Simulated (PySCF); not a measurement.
Molecule: Bromochlorodifluoromethane (FC(F)(Cl)Br, CBrClF$_{2}$).

Atoms are numbered as in `[F:1][C:2]([F:3])([Cl:4])[Br:5]`.

Geometry PBE0-D3(BJ)/def2-SVP throughout; GIAO in PySCF 2.14.0 with density-fitted response routines, gas phase, one conformer, non-relativistic; equivalent atoms averaged; basis pcSseg-2.

Q: How do the absolute shieldings σ depend on the functional? (ppm; last column core-seconds on shared hosts with different chips, so compare them loosely; the GGAs took longer than the global hybrids here, which isn't the general rule, and the cause wasn't traced)

A: 
| functional | kind | F1/F3 | C2 | Cl4 | Br5 | core-s |
| --- | --- | --- | --- | --- | --- | --- |
| HF | Hartree–Fock | 237.1 | 61.6 | 543.4 | 1696.7 | 13 |
| LDA | LDA | 141.2 | 17.7 | 391.1 | 1302.6 | 20 |
| PBE | GGA | 146.3 | 21.1 | 422.8 | 1373.0 | 24 |
| BLYP | GGA | 146.3 | 13.9 | 396.3 | 1294.0 | 24 |
| BP86 | GGA | 147.5 | 20.8 | 416.0 | 1352.0 | 24 |
| OPBE | GGA | 158.9 | 33.6 | 475.2 | 1485.6 | 24 |
| KT2 | GGA | 142.4 | 30.2 | 442.3 | 1419.7 | 21 |
| KT3 | GGA | 152.4 | 30.9 | 459.0 | 1438.2 | 24 |
| B97-D | GGA | 157.7 | 23.6 | 428.9 | 1343.7 | 24 |
| B3LYP | global hybrid | 169.2 | 23.3 | 428.4 | 1375.1 | 20 |
| PBE0 | global hybrid | 174.7 | 32.1 | 461.9 | 1471.9 | 20 |
| mPW1PW91 | global hybrid | 176.0 | 31.1 | 458.4 | 1458.6 | 20 |
| WP04 | global hybrid | 178.8 | 10.5 | 403.7 | 1236.9 | 9.8 |
| B97-2 | global hybrid | 177.4 | 32.7 | 465.8 | 1452.6 | 10 |
| BHandHLYP | global hybrid | 197.8 | 37.4 | 470.9 | 1490.1 | 9.9 |
| CAM-B3LYP | range-separated hybrid | 181.5 | 29.0 | 440.2 | 1388.1 | 14 |
| wB97X-D | range-separated hybrid | 184.2 | 33.6 | 459.5 | 1443.3 | 14 |
| LC-wPBE | range-separated hybrid | 194.8 | 37.6 | 476.5 | 1458.5 | 20 |

Q: Which nucleus moves most, in ppm?

A: Br5 (bromine bonded to C): from 1236.9 ppm with WP04 to 1696.7 ppm with HF. The smallest spread is 51.0 ppm, at C2.

Relativistic effects, spin–orbit coupling among them, are left out; they matter for Br and for the light atoms bonded to it.

Hardware used for the timed runs behind this: one thread of AMD EPYC 9B45 or Arm Neoverse V2 (where recorded). Some machines were shared with other jobs.
